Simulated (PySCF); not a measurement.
Bond curve of At2

Set-up: At cc-pVDZ-PP with ECP60; scalar-relativistic core potentials (PySCF 2.14). Energies in eV from At + At in their ground configurations at the same level. State: ¹Σg⁺ (singlet), closed shell.

```
R (Å)  B2PLYP  r²SCAN
2.481  -0.071  -0.353
2.596  -0.860  -1.110
2.712  -1.287  -1.511
2.798  -1.443  -1.651
2.885  -1.499  -1.694
2.971  -1.482  -1.666
3.087  -1.383  -1.555
3.231  -1.184  -1.344
3.404  -0.896  -1.045
3.635  -0.502  -0.638
```

Question: Put a parabola through the three lowest points of the B2PLYP curve and estimate Re, k and ωe (reduced mass 105.0 u; 1 eV/Å² = 0.16022 mdyn/Å; ωe = 1302.8·√(k/μ) cm⁻¹).

Answer: Through R = 2.798, 2.885, 2.971 Å the second-order coefficient is 4.86 eV/Å², so Re ≈ 2.908 Å, k ≈ 1.56 mdyn/Å and ωe ≈ 159 cm⁻¹. A polynomial fit of higher order to the unrounded B2PLYP energies gives Re = 2.905 Å, k = 1.42 mdyn/Å, ωe = 152 cm⁻¹; anharmonicity and rounding make the difference.

The higher-order fit for each curve: B2PLYP: Re = 2.905 Å, ωe = 152 cm⁻¹, De = 1.50 eV; r²SCAN: Re = 2.889 Å, ωe = 154 cm⁻¹, De = 1.69 eV.

Correlated steps freeze 8 core orbitals. Spin–orbit coupling is left out, which matters for elements this heavy, above all for dissociation energies. B2PLYP dipoles, levels and charges come from its SCF part alone.
